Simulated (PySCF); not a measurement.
C6H8N (doublet state).
Z-matrix (Å and degrees, GFN2-xTB geometry), rows numbered from 1:
```
C 
C   1  1.3002
N   2  1.4045  1  125.53
C   3  1.2507  2  125.90  1   -47.01
C   4  1.5023  3  129.85  2   178.22
C   5  1.5403  4   88.77  3   175.58
C   4  1.5115  3  137.45  2    -5.61
H   1  1.0677  2  135.49  3    -3.58
H   2  1.0832  1  122.85  3   175.65
H   5  1.0889  4  113.52  3   -67.40
H   5  1.0884  4  114.18  3    57.59
H   6  1.0875  5  114.04  4  -114.69
H   6  1.0875  5  114.46  4   118.88
H   7  1.0887  4  113.94  3    68.04
H   7  1.0893  4  113.98  3   -57.24
```

The hyperfine couplings belong to this conformer and change with its torsions.

Identity: `[H]/[C]=C\N=C1CCC1` [radical].

Method: UKS B3LYP, pcH-1 on C H N, non-relativistic, mean-field spin-orbit, GIAO in PySCF 2.14.0. Isolated species at its GFN2-xTB geometry (one conformer only). A GFN2-xTB geometry isn't a minimum of the functional, and hyperfine couplings can be far from their values at a DFT geometry. The frame is twisted about the C2–N3 bond at this geometry (dihedral C1–C2–N3–C4 = -47°); couplings at other torsion angles weren't computed. Stability of the SCF solution: not tested.

Question: Break the g tensor into its mass correction, gauge correction and orbital-Zeeman/spin–orbit terms.

Answer: 
| Δg (ppm) | 1 | 2 | 3 |
| --- | --- | --- | --- |
| relativistic mass correction | -153 | -153 | -153 |
| gauge correction | 45 | 13 | -41 |
| orbital Zeeman/spin–orbit | -347 | 21 | 445 |
| total | -455 | -118 | 251 |

So g = 2.00186, 2.00220, 2.00257 and g_iso = 2.00221; the tensor is rhombic: the two nearest values differ by 48 % of g3 − g1. Axes: g1 points within 7° of the C2–H9 bond.

Question: What are the electron Larmor frequencies g μB B/h along the three axes at 3350 mT?

Answer: 93.8623, 93.8780, 93.8954 GHz for g1, g2 and g3, a range of 33.1 MHz.

Question: At 9.758 GHz, how far is the centre of the isotropic spectrum from where a free electron (g = 2.002319) resonates?

Answer: B = hν/(g μB) with μB/h = 13.99624 MHz/mT gives 348.19 mT for the free electron and 348.21 mT at g_iso, 0.02 mT higher.

Question: What effective moment and Curie constant follow for a powder?

Answer: With the mean of g² = 4.0089 and S(S+1) = 0.75: μ_eff = √(⟨g²⟩S(S+1)) = 1.734 μB and χT = 0.12505·⟨g²⟩·S(S+1) = 0.376 cm³ K/mol (cgs; spin-Hamiltonian part alone).

Question: In a frozen sample, at which fields do the three g values resonate at 9.5, 34, 94 and 263 GHz (hyperfine left aside), and which band first spreads them over more than twice a line width of 1.0 mT?

Answer: 
```json
{"band": "X", "GHz": "9.5", "B(g3) mT": "338.94", "B(g2) mT": "339.00", "B(g1) mT": "339.06", "spread mT": "0.12"}
{"band": "Q", "GHz": "34.0", "B(g3) mT": "1213.05", "B(g2) mT": "1213.28", "B(g1) mT": "1213.48", "spread mT": "0.43"}
{"band": "W", "GHz": "94.0", "B(g3) mT": "3353.73", "B(g2) mT": "3354.35", "B(g1) mT": "3354.92", "spread mT": "1.18"}
{"band": "J", "GHz": "263.0", "B(g3) mT": "9383.32", "B(g2) mT": "9385.05", "B(g1) mT": "9386.63", "spread mT": "3.31"}
```

The spread grows in proportion to the frequency. J band is the first where it exceeds 2.0 mT.

The Mulliken spin populations are largest on C1 (+1.04), C2 (-0.13) and N3 (+0.08). C1 is the only atom above +0.15. The positive populations add up to 1.17 and the negative ones to -0.17, together 2S = 1.

The HOMO–LUMO gaps are 5.25 eV among the α and 3.98 eV among the β orbitals.

The PySCF run behind this (15 atoms in its input) took 42 s (wall time) on one thread of Arm Neoverse V2, with a peak memory of 0.95 GiB. The host was shared with other jobs.
